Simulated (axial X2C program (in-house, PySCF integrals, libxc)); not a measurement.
**AtS⁻: cheaper levels and CCSD(T), 2c**

Computed with an in-house all-electron X2C program for linear molecules (integrals from PySCF). Two-component (2c) means X2C with spin–orbit coupling and atomic mean-field two-electron Coulomb and Gaunt terms. Basis: At dyall-acv3z [13s15p11d6f1g], S dyall-av3z [9s8p3d2f] (cores contracted in-house); Gaussian nuclei, density fitting, unrestricted open shells. Masses: At 209.987 u, S 31.972 u.

State: Ω = 0 (closed shell); fragments At- + S.

| level | Re (Å) | ωe (cm⁻¹) | De (eV) |
| --- | --- | --- | --- |
| PBE0 | 2.522 | 307.2 | 1.86 |
| HF | 2.537 | 303.4 | 0.137 |
| MP2 | 2.520 | 320.6 | 1.80 |
| CCSD | 2.549 | 296.8 | 1.57 |
| r2SCAN0 | 2.515 | 312.2 | 1.67 |

Correlated methods: 14 electrons correlated (number of frozen shells: At 5 s, 4 p, 3 d, 1 f; S 2 s, 1 p), 262 virtual spin orbitals or spinors in MP2, 90 natural virtuals in coupled cluster.

CCSD(T), same Hamiltonian and basis:

Re = 2.558 Å, ωe = 290.4 cm⁻¹, De = 1.69 eV; T1 = 0.012 (Lee–Taylor normalisation).

(1) Give the differences from CCSD(T) in the columns below.

One determinant describes the state; a PBE0 search over occupations chose it and may have missed a lower one. Closed shells are restricted here (equal orbitals for both partners); the stretched side of such a curve lies too high. De is counted from the lowest determinant-based energies of the atoms at the same level, without counterpoise correction. Coupled cluster ran in a truncated set of natural virtual spinors; the MP2 energy of the rest was added. (T) has no such correction and the atoms are truncated less, which lowers De at CCSD(T) by a hundredth of an eV or more. A 2c atom that is not at its ground J level misses part of its spin–orbit lowering, and De is too large by that part (0.04 eV or less for light atoms). This holds for PBE0, r2SCAN0. Without a current term, density functionals place determinants with orbital angular momentum somewhat too high. With the outer-core shells frozen, correlated bond lengths of heavy atoms tend to come out a few hundredths of an ångström too long. Hartree–Fock gets electron affinities wrong, so its lowest charge split need not be the true one.

## Answers

(1) 

```csv
level,ΔRe (Å),Δωe (cm⁻¹),ΔDe (eV)
PBE0,-0.036,16.8,0.17
HF,-0.021,13.0,-1.55
MP2,-0.038,30.2,0.11
CCSD,-0.009,6.4,-0.12
r2SCAN0,-0.043,21.8,-0.02
```

Time and hardware: 5 timed runs behind this (inputs of 2 atoms) took 6.9 to 40 s of wall time each (median 9.7 s), on one thread of AMD EPYC 7B13 (Zen 3). The hosts were shared, so the times are rough.
